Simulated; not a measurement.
`C=C[SiH](F)S[SiH2]Cl` and `C=C[SiH](F)F` differ in one atom or group.

PBE0-D4/def2-TZVP geometries, multiplicity 1. Each molecule was computed in one conformer, which needn't be the lowest.

```csv
property,`C=C[SiH](F)S[SiH2]Cl`
size of the dipole moment (ωB97M-V/def2-TZVPP) / D,1.21
HOMO–LUMO gap (B3LYP/def2-TZVPP) / eV,6.47
LUMO energy (B3LYP/def2-TZVPP) / eV,-1.29
HOMO–LUMO gap (ωB97M-V/def2-TZVPP) / eV,11.12
HOMO–LUMO gap (PBE0/def2-TZVPP) / eV,6.93
HOMO energy (PBE/def2-TZVPP) / eV,-6.84
```

Problem. What does the change do to each property? (Estimate.)

Solution. The program gave:
| property | `C=C[SiH](F)F` | shift |
| --- | --- | --- |
| size of the dipole moment (ωB97M-V/def2-TZVPP) / D | 2.15 | 0.94 |
| HOMO–LUMO gap (B3LYP/def2-TZVPP) / eV | 7.10 | 0.63 |
| LUMO energy (B3LYP/def2-TZVPP) / eV | -1.26 | 0.03 |
| HOMO–LUMO gap (ωB97M-V/def2-TZVPP) / eV | 11.95 | 0.83 |
| HOMO–LUMO gap (PBE0/def2-TZVPP) / eV | 7.57 | 0.64 |
| HOMO energy (PBE/def2-TZVPP) / eV | -7.46 | -0.62 |

With PBE0 the HOMO falls by 0.58 eV and the LUMO rises by 0.07 eV, so the gap widens by about 0.65 eV. PBE moves the HOMO by -0.62 eV and ωB97M-V by -0.68 eV. Dipoles are sizes alone; their direction can turn.

B3LYP here is the variant with VWN-RPA as its local correlation; programs differ in this.

Positive LUMOs are unbound, so they and the gaps depend on the basis.

Wall-clock times of runs on species here (9 to 13 atoms): PBE0-D4/def2-TZVPP single point (2 runs), 4.4 to 5.5 s each on 2 threads, plus one NVIDIA H100 GPU for one of the runs; PBE0-D4/def2-TZVP vibrational analysis, 3.5 min on 2 threads. The processor was AMD EPYC 7R13 (where recorded). Some hosts and some GPUs were shared with other jobs. The program was a development build.
